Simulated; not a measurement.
Reactions of `CC(=O)CC(=O)C(C)C`.

Computed with an electronic-structure code on PBE0-D4/def2-TZVP structures; ΔE is electronic, products minus reactants. CCSD(T)/CBS is the MP2 limit (def2-TZVPP, def2-QZVPP) plus CCSD(T) − MP2 in def2-TZVPP, frozen cores. This one scheme is used for every species. Elements past krypton have def2 core potentials. For I outer-core shells are correlated without core-valence functions, which leaves a few kJ/mol of doubt a bond. One conformer a species, not always the lowest.

Problem. Order these by ΔE at CCSD(T)/CBS, lowest first. (Estimate.)
A. `CC(=O)CC(=O)C(C)C` + H₂ → acetone + `CC(C)C=O`
B. `CC(=O)CC(=O)C(C)C` + `O=Cc1ccccc1` → `CC(C)C(=O)CC(=O)c1ccccc1` + acetaldehyde
C. `CC(=O)CC(=O)C(C)C` + H₂ → `CCC(=O)CC(C)=O` + CH₄
D. `CC(=O)CC(=O)C(C)C` + HI → `CC(C)I` + `CC(=O)CC=O`
E. `CC(=O)CC(=O)C(C)C` + benzene → `CC(C)C(=O)CC(=O)c1ccccc1` + CH₄

Solution. C (-0.67 eV), A (-0.34 eV), E (-0.23 eV), B (+0.04 eV), D (+0.28 eV).

Largest T1 diagnostic: 0.015, for `CC(=O)CC=O`.

Wall times of runs on species here: PBE0-D4/def2-TZVP vibrational analysis (8 runs), 0.15 s to 2.3 min each. They ran on 2 to 4 threads of various Arm Neoverse and Intel Xeon processors (where recorded). Some shared hosts; development build.
